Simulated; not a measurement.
Isolated molecules relaxed with PBE0-D4/def2-TZVP; ΔE leaves out vibrations. CCSD(T)/CBS adds triple-zeta CCSD(T) − MP2 to the extrapolated MP2 energy (def2 sets, frozen cores). This one scheme is used for every species. DFT in def2-TZVPP. Each species was taken in one conformer, which may not be the lowest.

Consider the ligand exchange at the Si–C bond: `C#C[SiH2]C(=O)O` + NH₃ → `C#C[SiH2]N` + `O=CO`.

Problem. Is it downhill or uphill in electronic energy at CCSD(T)/CBS, and by how much? (Best estimate.)

Solution. Computed: Downhill: ΔE = -65.2 kJ/mol.

Problem. What do these levels give: BLYP-D4, r2SCAN-D4, r2SCANh-D4, revPBE, RPA@PBE/def2-TZVPP, CCSD/def2-TZVPP? (Best estimate.)

Solution. The calculation gave: BLYP-D4 -58.1, r2SCAN-D4 -63.8, r2SCANh-D4 -66.0, revPBE -57.4, RPA@PBE/def2-TZVPP -64.7, CCSD/def2-TZVPP -70.4 kJ/mol.

Largest T1 diagnostic among the species: 0.016.

From r2SCAN to r2SCAN0 (25 % exact exchange), in def2-TZVPP and without D4, ΔE moves by −5.5 kJ/mol. Leaving LDA and LC-ωPBE aside and taking each functional with its dispersion term where it has one, the values, not all of them listed here, spread over 17.7 kJ/mol, from BHLYP-D4 to revPBE-D4. The D4 term adds +3.3 kJ/mol with B3LYP and +2.0 kJ/mol with PBE0; it sums over pairs of atoms, weighted by their polarisabilities, and B3LYP, whose exchange is more repulsive, gets the larger term.

B3LYP here is the variant with VWN-RPA as its local correlation; programs differ in this.

Wall times of runs on species here (4 to 10 atoms): revPBE-D4/def2-TZVPP single point (4 runs), 0.56 to 2.9 s each; LC-wPBE/def2-TZVPP single point (4 runs), 0.75 to 3.7 s each; r2SCAN-D4/def2-TZVPP single point (4 runs), 1.4 to 6.5 s each; PBE0-D4/def2-TZVP vibrational analysis (4 runs), 7.5 s to 2.9 min each. They ran on 2 to 4 threads of various AMD EPYC and Intel Xeon processors. The hosts were shared, and the program was a development build.
